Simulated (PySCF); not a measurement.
All values below come from TPSSh-D3(BJ)/def2-TZVP // BP86-D3(BJ)/def2-SVP (PySCF 2.14.0). Isolated molecules, 0 K electronic values unless said otherwise. One relaxed conformer stands for a flexible species; it need not be the lowest. 

Reference species: [Ti(CH3)4] (neutral, multiplicity 1).

The HOMO is -6.78 eV and the LUMO comes out as -2.01 eV.

Changed species: [Ti(CH3)(SH)3] (3 of 4 CH3 replaced by SH; the reference has 0 of 4 CH3 replaced by SH).

Task: Give the shifts of the HOMO and LUMO.

Result: the HOMO falls by 0.39 eV, to -7.17 eV; the LUMO falls by 1.16 eV, to -3.17 eV.
